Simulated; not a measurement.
A set of 12 reactions (substitution), with CCSD(T)/CBS values in kJ/mol:

| reaction | ΔE |
| --- | --- |
| `C=CB(S)Cl` + `O[Si](F)(F)F` → `C=CO[Si](F)(F)F` + `SBCl` | 95.3 |
| `CC(C)(C)[O][Ge][F]` + `[NH2][In]([F])[F]` → `CC(C)(C)[NH][In]([F])[F]` + `[OH][Ge][F]` | -12.3 |
| `C[SiH](C)[SiH2]Cl` + `O[SiH2][O][GeH3]` → `CO[SiH2][O][GeH3]` + `C[SiH2][SiH2]Cl` | 102.7 |
| `FC[SiH2]S` + H₂Se → `S[SiH2]C[SeH]` + H–F | -70.7 |
| `COB(S)OC` + `[NH2][Sn][SH]` → `C[S][Sn][NH2]` + `COB(O)S` | -32.5 |
| `CNC(=O)[SiH2]Cl` + `C[SiH](O)Cl` → `CO[SiH](C)Cl` + `NC(=O)[SiH2]Cl` | 35.8 |
| `OCB[SiH3]` + `[SiH3]S` → `[SiH3]BCS[SiH3]` + H₂O | -51.1 |
| `COCO` + `CBN` → `CBNCO` + CH₃OH | 4.9 |
| `CC(F)C=[Se]` + `C=C(N)N` → `C=C(N)NC` + `FCC=[Se]` | 54.7 |
| `CNCF` + `C=N` → `C=NCNC` + H–F | -15.3 |
| `C=CCC=O` + `BO` → `BOC=C` + `CC=O` | 29.6 |
| `CBBC` + `[NH2][Ge][OH]` → `C[O][Ge][NH2]` + `BBC` | 95.2 |

Calculated with an electronic-structure code (gas phase, PBE0-D4/def2-TZVP geometries, no zero-point term in ΔE). CCSD(T)/CBS adds triple-zeta CCSD(T) − MP2 to the extrapolated MP2 energy (def2 sets, frozen cores). This one scheme is used for every species. DFT in def2-TZVPP. B3LYP here is the variant with VWN-RPA as its local correlation; programs differ in this. Elements past krypton have def2 core potentials. For Ge, In, Se, Sn outer-core shells are correlated without core-valence functions, which leaves a few kJ/mol of doubt a bond. Scalar relativity is left out up to krypton. Each species was taken in one conformer, which may not be the lowest.

Give the mean, mean absolute and largest difference (level minus CCSD(T)/CBS, kJ/mol) for: r2SCAN-D4, PBE0-D4, B3LYP-D4, B2PLYP, PBE, r2SCAN, B3LYP, HF/def2-TZVPP, CCSD/def2-TZVPP, CCSD(T)/def2-TZVPP, MP2/def2-QZVPP, SCS-MP2/def2-QZVPP, HF/CBS(def2), CCSD/CBS(def2). (An estimate is asked.)

The calculation gave: 
| level | mean | mean absolute | largest |
| --- | --- | --- | --- |
| r2SCAN-D4 | 2.7 | 6.2 | 17.2 |
| PBE0-D4 | 0.9 | 3.9 | 10.1 |
| B3LYP-D4 | 1.0 | 8.8 | 18.7 |
| B2PLYP | 2.5 | 7.1 | 15.5 |
| PBE | 2.5 | 7.4 | 20.0 |
| r2SCAN | 3.2 | 6.8 | 18.6 |
| B3LYP | 3.9 | 12.3 | 28.3 |
| HF/def2-TZVPP | 4.7 | 16.5 | 31.9 |
| CCSD/def2-TZVPP | 1.4 | 4.5 | 10.5 |
| CCSD(T)/def2-TZVPP | 0.7 | 2.9 | 6.5 |
| MP2/def2-QZVPP | -1.2 | 5.5 | -13.6 |
| SCS-MP2/def2-QZVPP | -0.4 | 1.1 | -2.9 |
| HF/CBS(def2) | 4.3 | 16.6 | 31.6 |
| CCSD/CBS(def2) | 0.7 | 1.6 | 4.0 |

The largest T1 diagnostic in the set is 0.016, for `[NH2][In]([F])[F]` (customary mark 0.02).

CCSD(T)/CBS is a level of theory with its own doubt, and the functionals carry their triple-zeta basis error, so these figures describe this set and don't rank the functionals.

Wall-clock times of runs on species here (2 to 18 atoms): PBE0-D4/def2-TZVPP single point (47 runs), 0.15 to 8.5 s each on 2 to 4 threads, plus one NVIDIA H100 GPU for 6 of the runs; r2SCAN-D4/def2-TZVPP single point (47 runs), 0.45 to 10 s each on 2 to 4 threads, plus one NVIDIA H100 GPU for 6 of the runs; CCSD(T)/def2-TZVPP single point (47 runs), 0.25 s to 17 min each on 2 to 4 threads, plus one NVIDIA H100 GPU for 10 of the runs; PBE0-D4/def2-TZVP vibrational analysis (30 runs), 0.8 s to 7.8 min each on 2 to 4 threads, plus one NVIDIA H100 GPU for one of the runs. They ran on various AMD EPYC, Arm Neoverse and Intel Xeon processors (where recorded). Some hosts and some GPUs were shared with other jobs. The program was a development build.
